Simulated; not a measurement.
Results of a calculation; reference values are marked as such.
Species: Am46+. Configuration: [Kr] 4d9 4f3 5p1 (not the ground configuration). Code: a radial shooting solver on a logarithmic mesh with Libxc functionals. Model: Dirac Kohn-Sham, PBE, spin-unpolarised, spherical densities, point nucleus; open shells fill j = l - 1/2 first.

X-ray form factor f0, the Fourier transform of the density (f0(0) = 49):

| sin(theta)/lambda (1/angstrom) | f0 (electrons) |
|---|---|
| 0.05 | 48.949 |
| 0.1 | 48.795 |
| 0.15 | 48.541 |
| 0.2 | 48.189 |
| 0.25 | 47.742 |
| 0.3 | 47.206 |
| 0.4 | 45.888 |
| 0.5 | 44.285 |
| 0.6 | 42.457 |
| 0.8 | 38.371 |
| 1 | 34.100 |
| 1.25 | 29.066 |
| 1.5 | 24.766 |
| 2 | 18.748 |

Time and hardware: the calculation behind this took 0.21 s on one thread (processor not recorded).
